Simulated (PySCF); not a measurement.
Species: nitrobenzene, C6H5NO2.
SMILES with atom numbers: `[O:1]=[N+:2]([O-:3])[c:4]1[cH:5][cH:6][cH:7][cH:8][cH:9]1` (hydrogens: H10 on C5; H11 on C6; H12 on C7; H13 on C8; H14 on C9)

Computed with PBE0-D3(BJ)/def2-SVP geometry optimisation, gas phase in PySCF 2.14.0.

(1) List the bond lengths, angles and torsions at this level.

Results:

(1) 
```json
{"bond": "O1=N2, N2–O3", "length (pm)": "121.0", "order": "double/single"}
{"bond": "N2–C4", "length (pm)": "147.1", "order": "single"}
{"bond": "C4–C5, C4–C9", "length (pm)": "139.1", "order": "aromatic"}
{"bond": "C5–C6, C8–C9", "length (pm)": "139.2", "order": "aromatic"}
{"bond": "C6–C7, C7–C8", "length (pm)": "139.6", "order": "aromatic"}
{"bond": "C5–H10, C9–H14", "length (pm)": "109.0", "order": "single"}
{"bond": "C6–H11, C8–H13", "length (pm)": "109.2", "order": "single"}
{"bond": "C7–H12", "length (pm)": "109.2", "order": "single"}
```

Bonds in one row agree within 1 pm and their mean is given. Orders are formal, as drawn. A selection of angles:
```json
{"angle": "O1–N2–O3", "degrees": "125.2"}
{"angle": "O1–N2–C4", "degrees": "117.4"}
{"angle": "N2–C4–C5", "degrees": "118.9"}
{"angle": "C5–C4–C9", "degrees": "122.4"}
{"angle": "C4–C5–C6", "degrees": "118.5"}
{"angle": "C4–C5–H10", "degrees": "119.2"}
{"angle": "C6–C5–H10", "degrees": "122.3"}
{"angle": "C5–C6–C7", "degrees": "120.1"}
{"angle": "C5–C6–H11", "degrees": "119.7"}
{"angle": "C7–C6–H11", "degrees": "120.1"}
{"angle": "C6–C7–C8", "degrees": "120.4"}
{"angle": "C6–C7–H12", "degrees": "119.8"}
{"angle": "C4–C9–C8", "degrees": "118.5"}
```

Dihedral angles: O1–N2–C4–C5 179° (antiperiplanar).

N2 (nitro nitrogen) is planar (angles 125.2°, 117.4° and 117.4°, sum 360.0°, 0.00 Å off the plane of its three neighbours). Of the pairs four or more bonds apart, O1···H14 is among the closest relative to their van der Waals radii: 2.37 Å, 87 % of the sum of Bondi's values. The 9 heavy atoms lie in one plane (0.009 Å rms). The 6-membered ring C4–C5–C6–C7–C8–C9 has internal angles of 118.5° to 122.4°; it is planar, 0.00 Å rms from its mean plane, widest ring torsion 0°.

Point group: C2v (tolerance 0.08 Å). No frequency check.

On Arm Neoverse V1, one thread, shared host with 32 logical CPUs at a one-minute load of 24, this took 2.8 min wall and 0.60 GiB of memory at its peak. This is the geometry optimisation.
